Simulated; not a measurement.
`C[Si](O)(F)S` → `O[SiH](S)CF`  (isomerisation)

Gas-phase electronic energies from the program, PBE0-D4/def2-TZVP geometries. CBS: MP2 limit from def2 TZ/QZ plus the TZ coupled-cluster correction, frozen cores. Functionals use def2-TZVPP. B3LYP here is the variant with VWN-RPA as its local correlation; programs differ in this. Each species was taken in one conformer, which may not be the lowest.

Q: Is it downhill or uphill in electronic energy at CCSD(T)/CBS, and by how much? (Best estimate.)

A: The calculation gave: Uphill: ΔE = +274.0 kJ/mol.

Q: What do these levels give: revPBE-D4, r2SCAN-D4, B3LYP-D4, BHLYP-D4, ωB97M-V, PBE, LC-ωPBE, MP2/def2-SVP, CCSD(T)/def2-SVP, MP2/def2-TZVPP, CCSD(T)/def2-TZVPP, MP2/def2-QZVPP? (Best estimate.)

A: The calculation gave: revPBE-D4 252.9, r2SCAN-D4 270.9, B3LYP-D4 263.3, BHLYP-D4 272.1, ωB97M-V 268.4, PBE 253.1, LC-ωPBE 267.6, MP2/def2-SVP 263.6, CCSD(T)/def2-SVP 250.5, MP2/def2-TZVPP 281.6, CCSD(T)/def2-TZVPP 271.0, MP2/def2-QZVPP 284.0 kJ/mol.

Largest T1 diagnostic among the species: 0.012.

At CCSD(T), def2-SVP lies −23.5 kJ/mol from the extrapolated value and def2-TZVPP −3.0 kJ/mol. From BLYP to BHLYP (50 % exact exchange), in def2-TZVPP and without D4, ΔE moves by +17.2 kJ/mol.

Wall times of runs on species here (10 atoms): revPBE-D4/def2-TZVPP single point (2 runs), 1.9 s each; CCSD(T)/def2-TZVPP single point (2 runs), 2.3 to 2.5 min each. They ran on 4 threads of Arm Neoverse V1 or Arm Neoverse V2. The hosts were shared with other jobs. The program was a development build.
